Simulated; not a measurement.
The numbers below are computed, except where a source is named.
Ionisation ladder of chlorine, from Cl I to Cl XI. Each ion is in the ground configuration listed by NIST, and IE = E(next ion) - E(this ion). Code: a radial shooting solver on a logarithmic mesh with Libxc functionals. Model: scalar-relativistic Kohn-Sham, PBE, spin-unpolarised, spherical densities, finite nucleus; Fermi nuclear charge, rms radius 3.3654 fm.

\begin{tabular}{lrrrrrrrrr}
species & configuration & E (hartree) & IE, Delta-SCF (eV) & -e(HOMO) (eV) & HOMO & <r> HOMO (bohr) & IE, NIST (eV) & kind & error (eV) \\ \hline
Cl I & [Ne] 3s2 3p5 & -461.43280 & 13.875 & 8.595 & 3p & 1.84 & 12.968 & exp. & +0.908 \\
Cl II & [Ne] 3s2 3p4 & -460.92290 & 25.447 & 19.426 & 3p & 1.71 & 23.814 & exp. & +1.633 \\
Cl III & [Ne] 3s2 3p3 & -459.98774 & 38.307 & 31.685 & 3p & 1.60 & 39.8 & semi-emp. & -1.493 \\
Cl IV & [Ne] 3s2 3p2 & -458.57997 & 52.243 & 45.114 & 3p & 1.52 & 53.2 & semi-emp. & -0.997 \\
Cl V & [Ne] 3s2 3p1 & -456.66008 & 67.071 & 59.528 & 3p & 1.45 & 67.7 & semi-emp. & -0.609 \\
Cl VI & [Ne] 3s2 & -454.19528 & 97.636 & 89.419 & 3s & 1.31 & 96.94 & semi-emp. & +0.696 \\
Cl VII & [Ne] 3s1 & -450.60724 & 114.30 & 105.90 & 3s & 1.27 & 114.20 & exp. & +0.1 \\
Cl VIII & [Ne] & -446.40679 & 350.14 & 323.32 & 2p & 0.400 & 348.31 & exp. & +1.8 \\
Cl IX & [He] 2s2 2p5 & -433.53924 & 405.73 & 377.51 & 2p & 0.386 & 400.85 & exp. & +4.9 \\
Cl X & [He] 2s2 2p4 & -418.62894 & 464.03 & 434.48 & 2p & 0.374 & 456.7 & semi-emp. & +7.3 \\
Cl XI & [He] 2s2 2p3 & -401.57622 & 524.89 & 494.08 & 2p & 0.363 & 530.0 & semi-emp. & -5.1 \\
\end{tabular}

Reference values: NIST Atomic Spectra Database (exp. = measured, semi-emp. = semi-empirical, theory = theoretical value adopted there). Errors are taken from the NIST values before rounding. The ionisation energy per charge of the ion left behind rises most, in proportion, at Cl VIII ([Ne]), from 16.329 to 43.768 eV. Against the entries that are not theoretical the mean signed error is +1.0 % and the largest +7.0 %. Spin polarisation and multiplet splitting are left out, so open shells lie too high by an amount that depends on their filling.

Beside tabulated values, note that spin-unpolarised runs miss the spin-polarisation part of the exchange energy of open shells.

Timing: 12 timed runs behind this took 0.05 to 5.3 s of wall time each (median 0.08 s), on one thread (processor not recorded).
